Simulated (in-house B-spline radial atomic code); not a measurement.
Whole-atom quantities along the 58-electron series, configuration [Kr] 4d10 4f12. Breit and QED terms are first order and not part of the total energy; the density at the nucleus is averaged over the nuclear charge. Computed with a radial B-spline atomic code at the basis-set limit: Dirac-Hartree-Fock, average of the configuration, finite nuclei.

```
  ion   Z  E/Z² (Eh)  Σ<r²> (bohr²)  n(0)/Z³ (bohr⁻³)  Lamb diamagnetic shielding (ppm)  repulsion over attraction  Breit energy (eV)  self-energy (eV)  vacuum polarisation (eV)  Dirac less non-relativistic energy (Eh)
Re17+  75    -2.9517         9.1294            3.3538                            9633.2                    0.13092             479.06            400.86                    -73.31                                  -920.75
Os18+  76    -2.9694         8.6418            3.4829                           9823.86                    0.12947             501.64            421.97                   -78.284                                  -977.77
Ir19+  77     -2.987         8.1965            3.6317                           10016.6                    0.12803                525            444.01                   -83.583                                 -1037.71
Pt20+  78    -3.0045         7.7881            3.7801                           10211.4                    0.12659             549.16            467.03                   -89.202                                  -1100.6
Au21+  79          ?              ?                 ?                                 ?                          ?                  ?                 ?                         ?                                        ?
Hg22+  80          ?              ?                 ?                                 ?                          ?                  ?                 ?                         ?                                        ?
Tl23+  81    -3.0568         6.7428            4.2821                           10809.3                     0.1223             626.66            542.38                   -108.25                                 -1308.48
Pb24+  82    -3.0741         6.4437            4.4653                           11013.4                    0.12089             654.23            569.74                   -115.41                                  -1384.6
Bi25+  83          ?              ?                 ?                                 ?                          ?                  ?                 ?                         ?                                        ?
Po26+  84    -3.1086         5.9049             4.858                           11429.6                    0.11809             712.13            628.15                   -131.08                                 -1547.94
At27+  85    -3.1258         5.6616            5.0942                             11642                     0.1167             742.52            659.28                   -139.71                                 -1635.59
Rn28+  86     -3.143         5.4334            5.2649                           11856.8                    0.11533             773.84            691.75                   -148.71                                 -1726.96
Fr29+  87    -3.1602         5.2192             5.513                           12075.2                    0.11396             806.22            725.67                   -158.43                                 -1822.97
Ra30+  88    -3.1774         5.0176            5.7647                           12296.7                     0.1126             839.62            761.09                   -168.74                                 -1923.39
Ac31+  89    -3.1947         4.8278            6.0738                             12522                    0.11125             874.12            798.12                   -179.81                                 -2028.74
Th32+  90    -3.2119         4.6486            6.3055                             12750                    0.10991             909.66            836.76                   -191.35                                 -2138.38
```

**Question.** Fill in the row of Au21+.

**Answer.** E/Z² (Eh): -3.022; Σ<r²> (bohr²): 7.412; n(0)/Z³ (bohr⁻³): 3.9403; Lamb diamagnetic shielding (ppm): 10408.4; repulsion over attraction: 0.12515; Breit energy (eV): 574.14; self-energy (eV): 491.06; vacuum polarisation (eV): -95.175; Dirac less non-relativistic energy (Eh): -1166.62.

**Question.** Fill in the row of Hg22+.

**Answer.** E/Z² (Eh): -3.0394; Σ<r²> (bohr²): 7.0647; n(0)/Z³ (bohr⁻³): 4.1041; Lamb diamagnetic shielding (ppm): 10607.6; repulsion over attraction: 0.12372; Breit energy (eV): 599.97; self-energy (eV): 516.16; vacuum polarisation (eV): -101.51; Dirac less non-relativistic energy (Eh): -1235.85.

**Question.** Fill in the row of Bi25+.

**Answer.** E/Z² (Eh): -3.0913; Σ<r²> (bohr²): 6.165; n(0)/Z³ (bohr⁻³): 4.6605; Lamb diamagnetic shielding (ppm): 11220.2; repulsion over attraction: 0.11948; Breit energy (eV): 682.72; self-energy (eV): 598.32; vacuum polarisation (eV): -123.01; Dirac less non-relativistic energy (Eh): -1464.39.

**Question.** With what power of Z does the column «Dirac less non-relativistic energy (Eh)» change over this range?

**Answer.** A fit of the logarithm of its size against log Z from Z = 75 to 90 has slope 4.62. An unscreened hydrogenic electron would give 4 at low Z; screening and relativity both raise the apparent power.

Run times: 32 timed runs behind this needed 0.06 to 1.9 s of wall time each (median 0.39 s), on one thread (processor not recorded).
